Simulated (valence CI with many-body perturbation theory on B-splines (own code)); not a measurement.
Values are calculated unless marked as measured or tabulated.
Hyperfine factors and g values of Bh XLII

Method: relativistic CI+MBPT: six valence electrons over a frozen Dirac-Fock core [Kr] 4d10 4f14, a basis of 9 s, 9 p, 8 d, 6 f, 3 g, 1 h functions for each j, with the one-electron correlation potential Σ1 (screened to all orders), the two-electron term Σ2, the three-electron term Σ3, Breit, model QED; selected single and double excitations, second order for the rest, scaled by the run's own slope (own B-spline code, finite nucleus).

No measured spectrum was set against this ion. As an estimate, large intervals hold to a few tenths of a per cent, small ones and those within an open d or f shell to about a per cent. The list stops below the first excitations out of the core. The start configuration was taken from a lighter ion of the sequence.

A/g_I is the dipole constant over the nuclear g factor μ/I (μ in nuclear magnetons, uniformly magnetised nucleus), B/Q the quadrupole constant per barn. Both hold the static response of the core; the bare values leave it out. Large factors of s and p1/2 electrons are usually good to 5 to 10 %; those of open d and f shells near neutrality can be off by tens of per cent, and small factors of p3/2, d and f electrons come from cancelling terms and can be off by a factor of two or in sign, in half-filled shells by more. B is blank for J = 1/2, where it vanishes, and for nearly pure S terms. Energies count from the lowest level. Levels with J = 0 are left out.

Levels are named by their leading jj configuration (3d3/2^4 stands for four electrons in 3d with j = 3/2), which in mixed levels can hold well under half, so a name can repeat and another be missing.

| Level | E (cm⁻¹) | g | A/g_I (MHz) | A/g_I bare | B/Q (MHz/b) | B/Q bare |
| --- | --- | --- | --- | --- | --- | --- |
| (5s^2 5p1/2^2 5p3/2^2) J=2 | 0 | 1.336 | 61800 | 57100 | 10700 | 10300 |
| (5s^2 5p1/2^2 5p3/2 5d3/2) J=2 | 1220400 | 1.048 | 48100 | 44800 | -2600 | -2600 |
| (5s^2 5p1/2^2 5p3/2 5d3/2) J=1 | 1244500 | 1.107 | 43700 | 40300 | -69700 | -66000 |
| (5s^2 5p1/2^2 5p3/2 5d3/2) J=3 | 1246800 | 1.089 | 46700 | 43400 | 167000 | 159000 |
| (5s^2 5p1/2^2 5p3/2 5d5/2) J=4 | 1496100 | 1.253 | 28900 | 26700 | 166000 | 157000 |
| (5s^2 5p1/2^2 5p3/2 5d5/2) J=2 | 1524700 | 1.236 | 19700 | 18400 | -100000 | -96200 |
| (5s^2 5p1/2 5p3/2^3) J=1 | 1544400 | 1.498 | -323000 | -315000 | -76900 | -73600 |
| (5s^2 5p1/2 5p3/2^3) J=2 | 1571200 | 1.157 | 447000 | 430000 | -164000 | -157000 |
| (5s^2 5p1/2^2 5p3/2 5d5/2) J=3 | 1590200 | 1.212 | 25400 | 23700 | -7340 | -8150 |
| (5s^2 5p1/2^2 5p3/2 5d5/2) J=1 | 1614200 | 1.059 | -31500 | -28800 | 20600 | 19100 |
| (5s 5p1/2^2 5p3/2^3) J=2 | 2378800 | 1.490 | 1030000 | 990000 | -152000 | -145000 |
| (5s 5p1/2^2 5p3/2^3) J=1 | 2459000 | 1.175 | -877000 | -851000 | -59800 | -57000 |
| (5s^2 5p1/2^2 5d3/2^2) J=2 | 2461100 | 0.772 | 32900 | 31300 | 673 | 523 |

The run behind this took 7.9 min of wall time on one thread of Intel Xeon at 2.3 GHz. The host was shared, so the time is rough.
